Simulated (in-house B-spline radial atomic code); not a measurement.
A run on Ac⁻ that did not converge. Method: scalar-relativistic (X2C) wB97X, spin-polarised, spherical fractional occupations, Fermi nucleus of rms radius 5.66974 fm; computed with a B-spline radial code for spherical atoms.

Command:
```bash
python run_scf.py task.json out
```
Settings (nuclear radius in fm, mass in u):
```
Z                89
configuration    [Rn] 6d2 7s2
hamiltonian      x2c
method           wb97x
spin_polarised   True
nucleus          fermi
rms_radius       5.66974
atomic_mass      227.02775
speed_of_light   137.035999084
```

First and last ten iterations of the last attempt (damped for 15 steps, keeping 80 % of the old Fock matrix, then DIIS):
```
 iter        energy (Eh)    residual
    1      -25711.508686    1.25e+00
    2      -25712.740358    1.12e-01
    3      -25712.944250    8.19e-02
    4      -25713.060318    6.03e-02
    5      -25713.128895    4.46e-02
    6      -25713.093341    3.40e-02
    7      -25713.146246    2.43e-02
    8      -25713.106309    1.92e-02
    9      -25713.152227    1.74e-02
   10      -25713.124285    1.79e-02
  111      -25712.996000    7.17e-02
  112      -25703.125195    1.12e-01
  113      -25703.176568    1.12e-01
  114      -25703.147822    1.03e-01
  115      -25703.158216    1.03e-01
  116      -25703.125026    1.01e-01
  117      -25703.098132    1.01e-01
  118      -25703.106438    1.02e-01
  119      -25703.235391    1.02e-01
  120      -25703.524149    1.15e-01
 not converged after 120 iterations
```

The smallest residual met was 1.7e-03; the threshold is about 9e-07. No energy from this run should be used.Radii and densities under X2C are those of the two-component orbitals, without the picture-change correction, which makes inner s shells of heavy atoms about 5 % too small.

The run behind this lasted 35 s of wall time on one thread (processor not recorded).
